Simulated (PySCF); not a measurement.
## Telling isomers of C₅H₇NO₃Si apart by NMR

Computed data (PySCF): GFN2-xTB geometry, NMR shieldings at PBE0/pcSseg-1/GIAO. A single conformation, rapidly exchanging positions averaged, non-relativistic, in vacuum.

References, each an isolated molecule treated in the same way: 1H (31.72 ppm), 13C (186.93 ppm) against TMS. Where no couplings were computed, multiplicities follow the n + 1 count of equivalent neighbours, and m marks all less simple cases (inequivalent or close neighbours, rings, F or P nearby). Acid and N–H amide carbonyl carbons lie up to 10 ppm further downfield in solution (hydrogen bonding). Shifts are as computed. Against solution values, carbons near 30 ppm lie about +3 ppm off and those near 130 ppm about +5 ppm. Of 1309 compounds with measured shifts, 239 miss one by over three times the rms of a fit or turn the order of signals round; such compounds aren't used in these exercises. OH and NH positions are gas-phase values without hydrogen bonding to other molecules.

(1) Tabulate the signals of `O=CO[Si@@H](O)n1cccc1`, `C/C=C(/C#N)O[SiH2]OC=O`, `C#CC(=O)O[Si@@H](C)NC=O`, `CC(=O)c1nocc1O[SiH3]`, `C=C[C@H](O[SiH2]C#N)C(=O)O`, `COC(=O)[C@@]([SiH3])(C#N)C=O` and their relative energies.

(2) What is the quickest way to tell O=CO[Si@@H](O)n1cccc1 from C/C=C(/C#N)O[SiH2]OC=O?

(3) What is the quickest way to tell O=CO[Si@@H](O)n1cccc1 from C=C[C@H](O[SiH2]C#N)C(=O)O?

(4) What is the quickest way to tell CC(=O)c1nocc1O[SiH3] from COC(=O)[C@@]([SiH3])(C#N)C=O?

Results:

(1) 
```tsv
SMILES	carbon types	δC	δH	E rel. (kcal/mol)
O=CO[Si@@H](O)n1cccc1	5×CH	167.1, 124.3, 118.1	8.23 (s, 1H), 6.91 (m, 2H), 6.68 (m, 2H), 5.64 (s, 1H), 3.84 (br s, 1H)	0.0
C/C=C(/C#N)O[SiH2]OC=O	2×C 2×CH 1×CH3	163.9, 137.9, 129.9, 120.5, 14.9	8.01 (s, 1H), 6.16 (q, 1H), 5.35 (s, 2H), 2.09 (d, 3H)	50.1
C#CC(=O)O[Si@@H](C)NC=O	2×C 2×CH 1×CH3	168.7, 156.7, 83.9, 80.0, 1.6	8.43 (s, 1H), 6.76 (br s, 1H), 5.62 (q, 1H), 2.43 (s, 1H), 0.67 (d, 3H)	53.4
CC(=O)c1nocc1O[SiH3]	3×C 1×CH 1×CH3	196.0, 156.6, 149.5, 148.7, 31.1	8.34 (s, 1H), 5.14 (s, 3H), 2.75 (s, 3H)	101.0
C=C[C@H](O[SiH2]C#N)C(=O)O	2×C 2×CH 1×CH2	182.3, 139.6, 127.8, 125.0, 75.9	6.68 (br s, 1H), 6.18 (m, 1H), 6.17 (m, 1H), 5.92 (m, 1H), 5.31 (d, 1H), 5.30 (m, 1H), 5.28 (m, 1H)	63.9
COC(=O)[C@@]([SiH3])(C#N)C=O	3×C 1×CH 1×CH3	199.2, 175.5, 117.3, 55.3, 47.0	10.15 (s, 1H), 4.24 (s, 3H), 4.14 (s, 3H)	93.4
```

Energies are electronic energies at PBE0/pcSseg-1 on these geometries, without zero-point or thermal terms, each for the one conformer computed, which needn't be the lowest.

(2) Count the carbon signals: 3 against 5. The first has an aromatic CH at 118.1 ppm, the second an alkene carbon bearing oxygen (C) at 129.9 ppm. Their most deshielded carbons lie at 167.1 and 163.9 ppm.

(3) Count the carbon signals: 3 against 5. The first has a carbonyl carbon (CH) at 167.1 ppm, the second a carboxylic acid carbon (C) at 182.3 ppm. In the proton spectra the most deshielded non-exchanging signals are 8.23 (s, 1H) and 6.18 (m, 1H).

(4) Both give the same number of carbon signals, with the same numbers of each carbon type, so the positions decide. The first has an aromatic CH next to the ring oxygen at 148.7 ppm, the second a fully substituted sp3 carbon bonded to Si, α to a carbonyl (C) at 47.0 ppm. Their most deshielded carbons lie at 196.0 and 199.2 ppm. In the proton spectra the most deshielded non-exchanging signals are 8.34 (s, 1H) and 10.15 (s, 1H).

Time and hardware: 6 timed runs behind this (PBE0/pcSseg-1 NMR shielding; inputs of 17 atoms) took 63 to 94 s of wall time each (median 76 s), on one thread of Arm Neoverse N1 or Arm Neoverse V1. The hosts were shared, so the times are rough.
